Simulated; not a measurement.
Cr+, 23 electrons, occupied as [Ar] 3d5.

Calculated with a radial shooting solver on a logarithmic mesh with Libxc functionals: non-relativistic Kohn-Sham, PBE, spin-polarised, spherical densities, point nucleus; open shells are filled with parallel spins first.

Energy parts (eV):
part                      energy
total                 -28407.709
kinetic                28384.238
electron-nucleus      -67363.024
Hartree                11887.906
exchange-correlation   -1316.829

Orbitals (lengths in bohr, moments of r in powers of bohr; <r^-3> diverges for s and p1/2; r(90%) holds 90 % of the orbital's charge):
orbital  occ.  eigenvalue (eV)  r(90%)   <1/r>  <r^-3>      <r>
1s down     1        -5839.899   0.114   23.52       -  0.06419
1s up       1        -5839.872   0.114   23.52       -  0.06419
2s up       1        -664.1373   0.459   4.975       -   0.2962
2s down     1        -662.4698   0.458   4.984       -   0.2957
2p up       3        -565.1258   0.428   4.920   350.4   0.2612
2p down     3        -563.8752   0.427   4.929   351.6   0.2606
3s up       1         -80.5864    1.37   1.544       -   0.9120
3s down     1         -76.0761    1.37   1.540       -   0.9135
3p up       3         -53.2208    1.50   1.415   41.18   0.9715
3p down     3         -48.7532    1.51   1.409   40.76   0.9755
3d up       5         -10.9903    2.45   1.008   3.003    1.375
4s up       0         -10.2853    4.55  0.4268       -    3.042
3d down     0          -6.9417    2.73  0.9578   2.758    1.498
4p up       0          -6.2815    5.81  0.3320   2.277    3.856

The highest occupied level is 3d up at -10.990 eV. Virial ratio -V/T = 2.00083. Spin moment in Bohr magnetons: 5. The electron density at the nucleus is 9321 e/bohr^3.

The calculation behind this took 0.13 s (wall time) on one thread (processor not recorded).
